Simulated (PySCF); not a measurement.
Compound: C5H12BOP.
Atom-mapped SMILES: `[BH3-:1][PH+:2]1[CH2:3][CH2:4][C:5](=[O:6])[CH2:7][CH2:8]1` (hydrogens: H9, H10, H11 on B1; H12 on P2; H13, H14 on C3; H15, H16 on C4; H17, H18 on C7; H19, H20 on C8)

All values: PBE0/pcSseg-1 and PBE0/def2-SVPD (PySCF, non-relativistic), on one gas-phase PBE0-D3(BJ)/def2-SVP geometry that isn't relaxed in the solvent. The solvent is an IEF-PCM continuum (Bondi radii, 1.10 Å for H, scaled by 1.2). Specific hydrogen bonds and non-electrostatic terms are outside this model.

Gas phase at PBE0/pcSseg-1: HOMO -7.70 eV, LUMO -1.15 eV, dipole 3.49 D.

Q: What does the continuum do to the energy, the frontier levels and the dipole at PBE0/pcSseg-1 in chloroform?

A: 
| solvent | ε | E(solvent) − E(gas) (kcal/mol) | polarisation term (kcal/mol) | distortion of the solute (kcal/mol) | HOMO (eV) | LUMO (eV) | dipole (D) |
| --- | --- | --- | --- | --- | --- | --- | --- |
| chloroform | 4.711 | -8.49 | -9.87 | 1.38 | -7.49 | -0.84 | 4.35 |

The first energy column is the sum of the next two and covers electrostatics alone.

Q: Which radius a makes the point-dipole formula ΔE = −[(ε − 1)/(2ε + 1)]·μ²/a³ give the value in chloroform, with the gas-phase dipole?

A: μ = 1.375 au and |ΔE| = 0.01354 Eh give a = 1.95 Å; the farthest nucleus lies 3.50 Å from the centroid of the nuclei, so such a sphere wouldn't even hold the nuclei. The formula assumes a rigid point dipole at the centre of a sphere.

Q: Which Hirshfeld charges (PBE0/pcSseg-1) respond most in chloroform (means over atoms taken as equivalent)?

A: 
```tsv
atoms	environment	gas (e)	solvent (e)	change
O6	ketone oxygen	-0.227	-0.260	-0.033
B1	four-coordinate boron	-0.159	-0.173	-0.014
H12	P–H hydrogen	+0.007	+0.020	+0.013
H9/H10/H11	B–H hydrogen	-0.083	-0.095	-0.012
P2	phosphorus bonded to B, 2 C and H	+0.349	+0.359	+0.010
H15/H17	methylene hydrogen	+0.050	+0.060	+0.010
C5	ketone carbonyl carbon	+0.170	+0.177	+0.007
H13/H19	methylene hydrogen	+0.061	+0.066	+0.005
C3/C8	sp3 carbon bound to phosphorus	-0.093	-0.089	+0.004
C4/C7	sp3 carbon next to a carbonyl	-0.074	-0.070	+0.004
H14/H20	methylene hydrogen	+0.057	+0.060	+0.003
H16/H18	methylene hydrogen	+0.053	+0.054	+0.001
```

Gas phase at PBE0/def2-SVPD: HOMO -7.75 eV, LUMO -1.24 eV, dipole 3.38 D.

Q: What does the continuum do to the energy, the frontier levels and the dipole at PBE0/def2-SVPD in chloroform?

A: 
```tsv
solvent	ε	E(solvent) − E(gas) (kcal/mol)	polarisation term (kcal/mol)	distortion of the solute (kcal/mol)	HOMO (eV)	LUMO (eV)	dipole (D)
chloroform	4.711	-8.61	-10.12	1.51	-7.56	-0.95	4.25
```

Q: How does the static polarisability (PBE0/def2-SVPD, frozen core, with the continuum's full static response) change?

A: 
| medium | isotropic (au) | principal values (au) | ⟨r²⟩ of the electrons (bohr²) |
| --- | --- | --- | --- |
| gas | 103.0 | 85.6, 97.8, 125.5 | 1295.6 |
| chloroform | 129.3 | 110.7, 124.1, 153.1 | 1299.3 |

The isotropic value in chloroform is 1.26 times the gas-phase one; no cavity-field correction is applied. ⟨r²⟩ is taken about the centre of nuclear charge.

On Arm Neoverse V2, one thread, shared host with 96 logical CPUs at a one-minute load of 82, this took 42 s and 1.0 GiB of memory at its peak. This is the whole shielding run at PBE0/pcSseg-1 in chloroform, SCF included.
